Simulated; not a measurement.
Nudged elastic band run: CHBFNS

Input file:

```yaml
crystal:
  periodic: [false, false, false]
  atoms:
    - { symbol: F, position_ang: [0.99293, -1.965361, -0.333449] }
    - { symbol: C, position_ang: [0.407389, -0.814082, -0.13797] }
    - { symbol: "N", position_ang: [-0.634279, -0.596367, 0.563008] }
    - { symbol: B, position_ang: [-0.531444, 0.820831, 0.215744] }
    - { symbol: S, position_ang: [1.01437, 0.728553, -0.868862] }
    - { symbol: H, position_ang: [-1.206966, 1.762426, 0.515428] }
basis:
  gaussian: { orbitals: def2-SVP }
hamiltonian:
  xc: b3lyp
neb:
  order_check: false
  images: 5
  f_tol: 0.05
  max_iterations: 45
  final_atoms:
    - { symbol: F, position_ang: [0.16897876, -2.72233682, 0.38802903] }
    - { symbol: C, position_ang: [0.91967165, -1.8557132, -0.2949637] }
    - { symbol: "N", position_ang: [0.41715478, -0.64882167, -0.16917241] }
    - { symbol: B, position_ang: [0.09984538, 0.58470191, -0.18190659] }
    - { symbol: S, position_ang: [-0.22711392, 2.3028302, -0.28438432] }
    - { symbol: H, position_ang: [-1.33653665, 2.27533957, 0.49629698] }
  initial_path:
    images:
      - { positions_ang: [[0.99293, -1.965361, -0.333449], [0.407389, -0.814082, -0.13797], [-0.634279, -0.596367, 0.563008], [-0.531444, 0.820831, 0.215744], [1.01437, 0.728553, -0.868862], [-1.206966, 1.762426, 0.515428]] }
      - { positions_ang: [[1.0965501, -1.95580267, -0.39845645], [0.40934948, -0.84389649, -0.14052215], [-0.64900402, -0.68578217, 0.58355133], [-0.66488451, 0.76340943, 0.32007069], [0.82035514, 0.76760262, -0.74123144], [-0.97036619, 1.89046927, 0.33048702]] }
      - { positions_ang: [[1.20017021, -1.94624433, -0.46346391], [0.41130995, -0.87371097, -0.14307431], [-0.66372903, -0.77519734, 0.60409467], [-0.79832502, 0.70598786, 0.42439738], [0.62634027, 0.80665223, -0.61360088], [-0.73376637, 2.01851254, 0.14554605]] }
      - { positions_ang: [[1.30379031, -1.936686, -0.52847136], [0.41327043, -0.90352546, -0.14562646], [-0.67845405, -0.86461251, 0.624638], [-0.93176553, 0.64856629, 0.52872407], [0.43232541, 0.84570185, -0.48597032], [-0.49716656, 2.14655582, -0.03939493]] }
      - { positions_ang: [[0.92551979, -2.19856961, -0.22297123], [0.58207083, -1.22092137, -0.19540554], [-0.31325111, -0.79268223, 0.36003453], [-0.58789523, 0.62727817, 0.29184718], [0.2125123, 1.3314113, -0.41877499], [-0.77695659, 2.18948373, 0.13916904]] }
      - { positions_ang: [[0.54724928, -2.46045321, 0.0825289], [0.75087124, -1.53831728, -0.24518462], [0.05195184, -0.72075195, 0.09543106], [-0.24402493, 0.60599004, 0.05497029], [-0.00730081, 1.81712075, -0.35157965], [-1.05674662, 2.23241165, 0.31773301]] }
      - { positions_ang: [[0.16897876, -2.72233682, 0.38802903], [0.91967165, -1.8557132, -0.2949637], [0.41715478, -0.64882167, -0.16917241], [0.09984538, 0.58470191, -0.18190659], [-0.22711392, 2.3028302, -0.28438432], [-1.33653665, 2.27533957, 0.49629698]] }
```

Launched with:

```bash
$ dft run input.yaml --threads 1 --pin off --max-ram 2048MiB --backend cpu --events-out ev --progress --plain --runs-dir out
```

Output, in part (warnings, iteration lines, the closing report on the highest movable image, with atoms numbered from 0):

```
NEB end point (image 0): max|allowed force component| = 1.744e-2 eV/Å (the criterion of neb.relax_end_points is 1.000e-2)
NEB end point (image 6): max|allowed force component| = 2.273e-2 eV/Å (the criterion of neb.relax_end_points is 1.000e-2)
NEB iter   1: max|band force component| = 3.957e1 eV/Å  barrier→ = 14.7252 eV  barrier← = 13.8781 eV  Δτ_max = 0.1998 Å  (210 SCF iters)
NEB iter   2: max|band force component| = 1.170e1 eV/Å  barrier→ = 5.5438 eV  barrier← = 4.6968 eV  Δτ_max = 0.1947 Å  (181 SCF iters)
NEB iter   3: max|band force component| = 7.036e0 eV/Å  barrier→ = 4.0618 eV  barrier← = 3.2148 eV  Δτ_max = 0.2000 Å  (178 SCF iters)
NEB iter   4: max|band force component| = 3.523e0 eV/Å  barrier→ = 4.1348 eV  barrier← = 3.2878 eV  Δτ_max = 0.1973 Å  (190 SCF iters)
NEB iter   5: max|band force component| = 4.415e0 eV/Å  barrier→ = 4.1247 eV  barrier← = 3.2776 eV  Δτ_max = 0.1980 Å  (187 SCF iters)
NEB iter   6: max|band force component| = 3.201e0 eV/Å  barrier→ = 3.8852 eV  barrier← = 3.0382 eV  Δτ_max = 0.2000 Å  (175 SCF iters)
NEB iter   7: max|band force component| = 2.609e0 eV/Å  barrier→ = 3.3042 eV  barrier← = 2.4572 eV  Δτ_max = 0.1317 Å  (182 SCF iters)
NEB iter   8: max|band force component| = 1.650e0 eV/Å  barrier→ = 3.1201 eV  barrier← = 2.2731 eV  Δτ_max = 0.2000 Å  (172 SCF iters)
NEB iter   9: max|band force component| = 7.345e-1 eV/Å  barrier→ = 2.9825 eV  barrier← = 2.1354 eV  Δτ_max = 0.2000 Å  (172 SCF iters)
NEB iter  10: max|band force component| = 1.376e0 eV/Å  barrier→ = 2.9478 eV  barrier← = 2.1008 eV  Δτ_max = 0.1032 Å  (170 SCF iters)
NEB iter  11: max|band force component| = 1.187e0 eV/Å  barrier→ = 2.7215 eV  barrier← = 1.8745 eV  Δτ_max = 0.1005 Å  (182 SCF iters)
NEB iter  12: max|band force component| = 1.491e0 eV/Å  barrier→ = 2.4920 eV  barrier← = 1.6450 eV  Δτ_max = 0.1011 Å  (180 SCF iters)
NEB iter  13: max|band force component| = 9.803e-1 eV/Å  barrier→ = 2.5304 eV  barrier← = 1.6834 eV  Δτ_max = 0.1037 Å  (175 SCF iters)
NEB iter  14: max|band force component| = 1.346e0 eV/Å  barrier→ = 2.6458 eV  barrier← = 1.7988 eV  Δτ_max = 0.0511 Å  (196 SCF iters)
NEB iter  15: max|band force component| = 7.238e-1 eV/Å  barrier→ = 2.5959 eV  barrier← = 1.7489 eV  Δτ_max = 0.1033 Å  (174 SCF iters)
NEB iter  16: max|band force component| = 1.276e0 eV/Å  barrier→ = 2.5583 eV  barrier← = 1.7113 eV  Δτ_max = 0.0498 Å  (168 SCF iters)
NEB iter  17: max|band force component| = 9.818e-1 eV/Å  barrier→ = 2.5238 eV  barrier← = 1.6768 eV  Δτ_max = 0.0503 Å  (165 SCF iters)
NEB iter  18: max|band force component| = 8.372e-1 eV/Å  barrier→ = 2.5054 eV  barrier← = 1.6584 eV  Δτ_max = 0.1013 Å  (172 SCF iters)
NEB iter  19: max|band force component| = 6.479e-1 eV/Å  barrier→ = 2.3772 eV  barrier← = 1.5302 eV  Δτ_max = 0.1015 Å  (169 SCF iters)
NEB iter  20: max|band force component| = 8.809e-1 eV/Å  barrier→ = 2.2168 eV  barrier← = 1.3698 eV  Δτ_max = 0.0506 Å  (172 SCF iters)
NEB iter  21: max|band force component| = 6.742e-1 eV/Å  barrier→ = 2.1605 eV  barrier← = 1.3134 eV  Δτ_max = 0.0506 Å  (173 SCF iters)
NEB iter  22: max|band force component| = 5.159e-1 eV/Å  barrier→ = 2.1030 eV  barrier← = 1.2560 eV  Δτ_max = 0.0507 Å  (170 SCF iters)
NEB iter  23: max|band force component| = 7.019e-1 eV/Å  barrier→ = 2.0496 eV  barrier← = 1.2026 eV  CI = image 4  Δτ_max = 0.0968 Å  (171 SCF iters)
NEB iter  24: max|band force component| = 1.146e0 eV/Å  barrier→ = 2.2861 eV  barrier← = 1.4391 eV  CI = image 4  Δτ_max = 0.0498 Å  (177 SCF iters)
NEB iter  25: max|band force component| = 1.080e0 eV/Å  barrier→ = 2.3167 eV  barrier← = 1.4696 eV  CI = image 4  Δτ_max = 0.0993 Å  (172 SCF iters)
NEB iter  26: max|band force component| = 5.719e-1 eV/Å  barrier→ = 2.3307 eV  barrier← = 1.4836 eV  CI = image 4  Δτ_max = 0.0789 Å  (168 SCF iters)
NEB iter  27: max|band force component| = 1.195e-1 eV/Å  barrier→ = 2.3210 eV  barrier← = 1.4740 eV  CI = image 4  Δτ_max = 0.0355 Å  (166 SCF iters)
NEB iter  28: max|band force component| = 1.040e-1 eV/Å  barrier→ = 2.3171 eV  barrier← = 1.4701 eV  CI = image 4  Δτ_max = 0.0304 Å  (173 SCF iters)
NEB iter  29: max|band force component| = 6.523e-2 eV/Å  barrier→ = 2.3149 eV  barrier← = 1.4679 eV  CI = image 4  Δτ_max = 0.0153 Å  (166 SCF iters)
NEB iter  30: max|band force component| = 3.634e-2 eV/Å  barrier→ = 2.3144 eV  barrier← = 1.4674 eV  CI = image 4  Δτ_max = 0.0000 Å  (319 SCF iters)
Total energy: -16761.35292764 eV, -615.9683588377 hartree
Atom 0 at     0.143463    -2.597222     0.419234 Å, force    -0.012287    -0.014349     0.012715 eV/Å
Atom 1 at     0.746674    -1.624596    -0.235102 Å, force     0.007214     0.013671    -0.009007 eV/Å
Atom 2 at     0.337352    -0.449067    -0.166532 Å, force     0.016903    -0.004602    -0.010685 eV/Å
Atom 3 at    -0.028150     0.843294    -0.156006 Å, force    -0.019662     0.000596     0.013225 eV/Å
Atom 4 at    -0.120492     2.534397    -0.435234 Å, force     0.000005     0.004295    -0.000075 eV/Å
Atom 5 at    -1.036847     1.229195     0.527539 Å, force     0.007827     0.000390    -0.006173 eV/Å
Dipole moment:    -0.171040     0.090039     0.111008 e Å
```

The forces met the threshold. The profile has 2 maxima (images 1, 4) with wells between them (image 2): this band takes more than one step, which may be the mechanism or a detour left from its start path. Neighbouring images differ by up to 1.8 eV, so the band resolves the path poorly. The order of the stationary point at the top wasn't checked. The orbitals stay closed-shell, which can raise the energy where a bond breaks towards radicals; this wasn't checked here.

Final band (atoms are numbered from 1 in the order of the input):

```json
{"image": "0", "path coordinate (Å)": "0.00", "energy (kcal/mol)": "0.0", "C2–S5 (Å)": "1.81", "B4–H6 (Å)": "1.20", "S5–H6 (Å)": "2.81"}
{"image": "1", "path coordinate (Å)": "0.98", "energy (kcal/mol)": "40.4", "C2–S5 (Å)": "2.77", "B4–H6 (Å)": "1.20", "S5–H6 (Å)": "2.68"}
{"image": "2", "path coordinate (Å)": "1.96", "energy (kcal/mol)": "26.9", "C2–S5 (Å)": "3.67", "B4–H6 (Å)": "1.20", "S5–H6 (Å)": "2.70"}
{"image": "3", "path coordinate (Å)": "2.94", "energy (kcal/mol)": "31.2", "C2–S5 (Å)": "4.05", "B4–H6 (Å)": "1.21", "S5–H6 (Å)": "2.63"}
{"image": "4", "path coordinate (Å)": "3.92", "energy (kcal/mol)": "53.4", "C2–S5 (Å)": "4.25", "B4–H6 (Å)": "1.28", "S5–H6 (Å)": "1.86"}
{"image": "5", "path coordinate (Å)": "4.60", "energy (kcal/mol)": "27.0", "C2–S5 (Å)": "4.30", "B4–H6 (Å)": "1.90", "S5–H6 (Å)": "1.38"}
{"image": "6", "path coordinate (Å)": "5.29", "energy (kcal/mol)": "19.5", "C2–S5 (Å)": "4.31", "B4–H6 (Å)": "2.32", "S5–H6 (Å)": "1.36"}
```

Time of the run: 13 min on 1 CPU thread of a shared host.
